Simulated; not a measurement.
Ti(NCO)4 (TiC₄N₄O₄). Charge 0, multiplicity 1. Geometry PBE-D4/def2-SVP, basis def2-TZVP.

```json
{"run": "A", "HOMO (eV)": "-9.03", "LUMO (eV)": "-3.70"}
{"run": "B", "HOMO (eV)": "-8.00", "LUMO (eV)": "-4.36"}
{"run": "C", "HOMO (eV)": "-7.68", "LUMO (eV)": "-4.34"}
{"run": "D", "HOMO (eV)": "-8.78", "LUMO (eV)": "-3.89"}
{"run": "E", "HOMO (eV)": "-8.64", "LUMO (eV)": "-4.06"}
{"run": "F", "HOMO (eV)": "-7.93", "LUMO (eV)": "-4.61"}
```

B3LYP takes the VWN-RPA correlation. HSE06 is defined as in plane-wave codes, on full-range PBE exchange. Single mean-field runs in def2-TZVP are fitted with def2-universal-jkfit.

Problem. The runs used B3LYP, HSE06, LDA (SPW92), PBE, PBE0, r2SCAN. Estimate which is which.

Solution. A PBE0 (25 % exact exchange); B r2SCAN (0 % exact exchange); C PBE (0 % exact exchange); D B3LYP (20 % exact exchange); E HSE06 (range-separated); F LDA (SPW92) (0 % exact exchange). Exact exchange lowers occupied and raises empty levels; among semilocal functionals meta-GGAs tend to open the gap a little, and such runs are hard to tell apart. The gap grows from 3.32 eV (LDA (SPW92)) to 5.33 eV (PBE0).

Run times: 6 timed runs behind this (inputs of 13 atoms) needed 1.8 to 3.5 s of wall time each (median 2.5 s), on one NVIDIA H100 GPU, with 2 threads of AMD EPYC 7R13. Among them: PBE-D4/def2-TZVP single point, 1.8 s. The hosts and some GPUs were shared, so the times are rough. The program was a development build.
